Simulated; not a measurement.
Input:

Input:
```yaml
crystal:
  periodic: [false, false, false]
  atoms:
    - {symbol: B, position_ang: [-0.00000000, -0.00000000, -0.58802645]}
    - {symbol: N, position_ang: [0.00000000, 0.00000000, 0.67320420]}
    - {symbol: H, position_ang: [-0.00000000, -0.00000000, -1.77229712]}
basis:
  gaussian:
    orbitals: def2-TZVP
hamiltonian:
  xc: {name: PBE0}
total_charge: -1
```

Question: Predict the final energy.

Answer: -80.11467 Eh (PBE0/def2-TZVP). The basis has 68 functions.
